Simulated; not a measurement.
The numbers below are computed, except where a source is named.
Task: Coherent X-ray form factor from a spherical all-electron density. Level of theory: scalar-relativistic Kohn-Sham, LDA (Slater exchange, VWN5 correlation), spin-polarised, spherical densities, finite nucleus; Fermi nuclear charge, rms radius of each element as measured or else 0.836 A^(1/3) + 0.57 fm (a radial shooting solver on a logarithmic mesh with Libxc functionals).

sin(theta)/lambda (1/angstrom),f0 (electrons)
0.05,58.937
0.1,58.747
0.15,58.433
0.2,57.997
0.25,57.443
0.3,56.777
0.4,55.130
0.5,53.115
0.6,50.796
0.8,45.543
1,39.958
1.25,33.276
1.5,27.538
2,19.698

The species is in the configuration that NIST lists as its ground one. Which atom or ion scatters so?

Result: The fermium ion Fm41+, [Kr] 4d10 4f13. Extrapolating in s^2 from the first two rows gives f0(0) = 59.0, near the electron count 59; among species with that count, the fall with angle is slower the higher Z, and the table is that of Z = 100; from so few rows the species is fixed only to a neighbour or two.

The run behind this took 0.2 s of wall time on one thread (processor not recorded).
